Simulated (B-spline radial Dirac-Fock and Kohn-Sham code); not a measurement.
# Core and valence levels of Ac⁶⁴⁺

System: the Ac⁶⁴⁺ ion, [Ar] 3d7; nuclear rms radius 5.6697 fm (A = 227).

The run's input, task.json:

```json
{"items": [{
  "Z": 89,
  "q": 64,
  "cfg": [[1, 0, 2], [2, 0, 2], [2, 1, 6], [3, 0, 2], [3, 1, 6], [3, 2, 7]],
  "A": 227,
  "rrms": 5.6697,
  "do": ["binding"]
}]}
```

Launch: `python xray_run.py task.json out`

Level of theory: ΔSCF Dirac-Fock with Breit, self-energy and vacuum polarisation, finite nucleus, configuration average; a radial finite-basis atomic code. The model has no electron correlation. Energies are counted from the vacuum level.

All terms are in eV, carry their sign (relaxation lowers the binding energy) and add up to the binding energy; ⟨r⟩ is the mean radius of the orbital in the initial state.

| subshell | −ε (Koopmans) | relaxation | Breit | self-energy | vacuum polarisation | binding energy | ⟨r⟩ (bohr) |
| --- | --- | --- | --- | --- | --- | --- | --- |
| K (1s) | 111962.9 | -51.51 | -426.59 | -299.24 | 71.25 | 111256.9 | 0.014 |
| L1 (2s) | 24332.1 | -16.63 | -53.13 | -48.42 | 11.03 | 24225.0 | 0.059 |
| L2 (2p1/2) | 23596.9 | -20.92 | -86.52 | -3.75 | 1.17 | ? | 0.048 |
| L3 (2p3/2) | 20313.6 | -16.76 | -47.41 | -4.63 | -0.30 | 20244.5 | 0.058 |
| M1 (3s) | 9022.6 | -2.46 | -12.25 | -12.27 | 2.76 | 8998.3 | 0.150 |
| M2 (3p1/2) | 8706.3 | -3.09 | -19.81 | -1.41 | 0.35 | 8682.3 | 0.140 |
| M3 (3p3/2) | 7890.0 | -2.30 | -10.64 | -1.47 | -0.08 | 7875.5 | 0.156 |
| M4,5 (3d) | 7342.4 | -3.23 | -7.28 | 0.29 | -0.08 | 7332.1 | 0.139 |

**Question.** Which binding energy belongs in the row of L2 (2p1/2)?

**Answer.** 23486.8 eV, the sum of the terms in that row (to rounding).

For the deepest level, K (1s), the Breit terms make up -0.383 % of the binding energy, QED -0.205 % and orbital relaxation -0.046 %.

Spin-orbit splittings: 2p 3242.3 eV, 3p 806.8 eV.

Going to the tabulated ground configuration of the next ion removes an electron from M4,5 (3d), computed at 7332.1 eV. NIST lists 7265 ± 24 eV as the ionisation energy of this species (theoretical), -67.06 eV from the computed value. Where a p, d or f shell is open in either ion the computed value averages over both j values and all terms, while the table refers to the lowest levels; that difference holds spin-orbit splitting (largest in heavy or highly charged ions), term energies where several electrons share open shells, and correlation, and it can reach 10 % or more.
